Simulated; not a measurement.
Species: Np XXIV. Configuration: [Xe] 4f14 5d2 (the NIST ground configuration). All-electron calculation, scalar-relativistic Kohn-Sham, SCAN, spin-unpolarised, spherical densities, finite nucleus; meta-GGA in the generalised Kohn-Sham scheme; Fermi nuclear charge, rms radius 5.7436 fm. Program: a radial shooting solver on a logarithmic mesh with Libxc functionals.

Unscreened Slater integrals over Kohn-Sham orbitals (hartree).

| integral | value |
|---|---|
| F0(5d,5d) | 1.1947 |
| F2(5d,5d) | 0.63738 |
| F4(5d,5d) | 0.44118 |
| F0(5d,5p) | 1.2458 |
| F2(5d,5p) | 0.66223 |
| G1(5d,5p) | 0.83257 |
| G3(5d,5p) | 0.53156 |
| F0(5d,5s) | 1.2910 |
| G2(5d,5s) | 0.60566 |
| F0(5d,4f) | 1.4888 |
| F2(5d,4f) | 0.44662 |
| F4(5d,4f) | 0.22621 |
| G1(5d,4f) | 0.12995 |
| G3(5d,4f) | 0.13902 |
| G5(5d,4f) | 0.11733 |
| F0(5p,5p) | 1.3073 |
| F2(5p,5p) | 0.70821 |
| F0(5p,5s) | 1.3629 |
| G1(5p,5s) | 0.91078 |
| F0(5p,4f) | 1.5970 |
| F2(5p,4f) | 0.52050 |
| G2(5p,4f) | 0.16079 |
| G4(5p,4f) | 0.14961 |
| F0(5s,5s) | 1.4304 |
| F0(5s,4f) | 1.7166 |
| G3(5s,4f) | 0.20063 |
| F0(4f,4f) | 2.6589 |
| F2(4f,4f) | 1.3797 |
| F4(4f,4f) | 0.89296 |
| F6(4f,4f) | 0.65089 |

Derived for the open shells (J is the average intra-shell exchange parameter used in DFT+U). 5d: Racah B = F2/49 - 5 F4/441 = 0.008006 hartree, C = 35 F4/441 = 0.03501 hartree, C/B = 4.37, F4/F2 = 0.692, J = (F2 + F4)/14 = 0.07704 hartree.

Run time: the calculation behind this took 0.14 s of wall time on one thread (processor not recorded).
